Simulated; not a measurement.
`C[CH2][Zn][OH]` + `C[O][Ga]([F])[Cl]` → `C[CH2][Zn][F]` + `C[O][Ga]([OH])[Cl]`  (redistribution)

Computed with an electronic-structure code on PBE0-D4/def2-TZVP structures; ΔE is electronic, products minus reactants. CBS: MP2 limit from def2 TZ/QZ plus the TZ coupled-cluster correction, frozen cores. Functionals use def2-TZVPP. For Ga outer-core shells are correlated without core-valence functions, which leaves a few kJ/mol of doubt a bond. Scalar relativity is left out up to krypton. Each species was taken in one conformer, which may not be the lowest.

```csv
species,r2SCAN energy (Eh)
`C[CH2][Zn][OH]`,-1934.42125
`C[O][Ga]([F])[Cl]`,-2600.11401
`C[CH2][Zn][F]`,-1958.46137
`C[O][Ga]([OH])[Cl]`,-2576.08117
```

Problem. Work out ΔE.

Solution. ΔE = (-1958.46137) + (-2576.08117) − (-1934.42125) − (-2600.11401) = -0.00728 Eh = -19.1 kJ/mol. CCSD(T)/CBS gives -22.8 kJ/mol.

Largest T1 diagnostic among the species: 0.015.

In def2-TZVPP, CCSD(T) changes the Hartree–Fock value by +3.7 kJ/mol (the triples alone add +0.8 kJ/mol) and MP2 by +5.2 kJ/mol.

Wall times of runs on species here: PBE0-D4/def2-TZVP vibrational analysis (3 runs), 99 s to 2.6 min each. They ran on 4 threads of Arm Neoverse V1 or Intel Xeon Platinum 8175M. Shared hosts; development build.
